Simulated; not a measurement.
Ra+, configuration [Rn] 7s0.5 7p0.5 (fractional occupations, a model configuration). All-electron calculation, scalar-relativistic Kohn-Sham, PBE, spin-polarised, spherical densities, point nucleus; open shells are filled with parallel spins first (spin-orbit coupling, left out, can overturn this in heavy ions). Program: a radial shooting solver on a logarithmic mesh with Libxc functionals.

Normalised radial functions P(r) = r R(r), r in bohr:

r	7s up	7s down
0.003468	0.0380	0.0397
0.005694	0.0416	0.0434
0.009276	0.0343	0.0358
0.01523	0.0071	0.0074
0.02482	-0.0374	-0.0390
0.04075	-0.0626	-0.0653
0.06692	-0.0026	-0.0027
0.109	0.0873	0.0911
0.179	-0.0115	-0.0120
0.294	-0.1157	-0.1207
0.4789	0.1296	0.1352
0.7864	0.0502	0.0519
1.281	-0.2861	-0.2980
2.104	0.0742	0.0818
3.455	0.5510	0.5700
5.628	0.3823	0.3629
9.242	0.0629	0.0507
15.06	0.0015	0.0013

7s up: eigenvalue -8.306 eV, 6 radial nodes at r = 0.0166, 0.0677, 0.174, 0.384, 0.834, 1.98 bohr, <r> = 4.28 bohr, 90 % of the charge inside 6.14 bohr. 7s down (empty): eigenvalue -7.677 eV, 6 radial nodes at r = 0.0166, 0.0677, 0.174, 0.384, 0.834, 1.98 bohr, <r> = 4.15 bohr, 90 % of the charge inside 5.90 bohr.

Time and hardware: the run behind this took 0.35 s (wall time) on one thread (processor not recorded).
